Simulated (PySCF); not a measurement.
A series of related molecules.

All values: CAM-B3LYP/def2-SVPD (PySCF) at PBE0-D3(BJ)/def2-SVP geometries, gas phase, one conformer each. Core orbitals are frozen in the response; Δα² is half the sum of the squared differences of the principal polarisabilities. The calculation is non-relativistic, for germanium too.

**Question.** Rank by vertical ionisation energy (ΔSCF), highest first.
A. `F[C](F)(F)[GeH2][C]1=CC=CS1`
B. `O[B](O)[GeH2][C](F)(F)F`
C. `N[C](=O)[GeH2][C](F)(F)F`
D. `[CH2]([GeH2][C](F)(F)F)[SiH3]`

**Answer.** D (11.11 eV), B (10.97 eV), C (9.74 eV), A (9.11 eV).

**Question.** Rank by mean static polarisability, lowest first.
A. `F[C](F)(F)[GeH2][C]1=CC=CS1`
B. `F[C](F)(F)[GeH2][CH2][SiH3]`
C. `C/N=[CH]/[GeH2][C](F)(F)F`
D. `N[C](=O)[GeH2][C](F)(F)F`
E. `O[B](O)[GeH2][C](F)(F)F`

**Answer.** E (10.03 Å³), D (10.33 Å³), C (11.86 Å³), B (12.56 Å³), A (15.78 Å³).

**Question.** Rank by dipole moment, lowest first.
A. `[F:1][C:2]([F:3])([F:4])[GeH2:5][c:6]1[cH:7][cH:8][cH:9][s:10]1` with C2–Ge5–C6–C7 96°
B. `CC#[C][GeH2][C](F)(F)F`
C. `[OH:1][B:2]([OH:3])[GeH2:4][C:5]([F:6])([F:7])[F:8]` with H–O1–B2–O3 179°, O1–B2–O3–H 0°, O1–B2–Ge4–C5 24°
D. `[F:1][C:2]([F:3])([F:4])[GeH2:5][CH2:6][SiH3:7]` with C2–Ge5–C6–Si7 -64°

**Answer.** C (1.80 D), D (2.72 D), A (2.90 D), B (3.09 D).

All values together:

| SMILES | formula | μ (D) | HOMO (eV) | LUMO (eV) | α (Å³) | Δα (Å³) | electrons | α per electron (Å³) | ΔSCF removal energy (eV) |
| --- | --- | --- | --- | --- | --- | --- | --- | --- | --- |
| N[C](=O)[GeH2][C](F)(F)F | C2H4F3GeNO | 1.70 | -8.96 | 0.52 | 10.33 | 3.08 | 90 | 0.115 | 9.74 |
| F[C](F)(F)[GeH2][c]1cccs1 | C5H5F3GeS | 2.90 | -8.51 | -0.06 | 15.78 | 6.53 | 110 | 0.143 | 9.11 |
| CC#[C][GeH2][C](F)(F)F | C4H5F3Ge | 3.09 | -9.33 | 0.77 | 12.00 | 6.25 | 88 | 0.136 | – |
| F[C](F)(F)[GeH2][CH2][SiH3] | C2H7F3GeSi | 2.72 | -10.37 | 0.72 | 12.56 | 2.78 | 92 | 0.137 | 11.11 |
| C/N=[CH]/[GeH2][C](F)(F)F | C3H6F3GeN | 2.85 | -8.90 | -0.06 | 11.86 | 4.78 | 90 | 0.132 | 9.65 |
| O[B](O)[GeH2][C](F)(F)F | CH4BF3GeO2 | 1.80 | -10.08 | 0.47 | 10.03 | 2.32 | 90 | 0.111 | 10.97 |

Conformers: `[NH2:1][C:2](=[O:3])[GeH2:4][C:5]([F:6])([F:7])[F:8]` with H–N1–C2–O3 2° and 176°, N1–C2–Ge4–C5 -16°; `[F:1][C:2]([F:3])([F:4])[GeH2:5][c:6]1[cH:7][cH:8][cH:9][s:10]1` with C2–Ge5–C6–C7 96°; `[F:1][C:2]([F:3])([F:4])[GeH2:5][CH2:6][SiH3:7]` with C2–Ge5–C6–Si7 -64°; `[CH3:1]/[N:2]=[CH:3]/[GeH2:4][C:5]([F:6])([F:7])[F:8]` with N2–C3–Ge4–C5 112°; `[OH:1][B:2]([OH:3])[GeH2:4][C:5]([F:6])([F:7])[F:8]` with H–O1–B2–O3 179°, O1–B2–O3–H 0°, O1–B2–Ge4–C5 24°.

A dash marks a removal energy that wasn't run or isn't settled.

**Question.** By how much does the ΔSCF value exceed −ε(HOMO) over the species that have both?

**Answer.** By 0.59 to 0.89 eV, 0.75 eV on average, over 5 species.

Run times: 6 timed runs behind this (TDDFT CAM-B3LYP/def2-SVPD; inputs of 12 to 15 atoms) took 4.7 to 15 min of wall time each (median 7.6 min), on one thread of Arm Neoverse N1 or Intel Xeon at 2.5 GHz. The hosts were shared, so the times are rough.
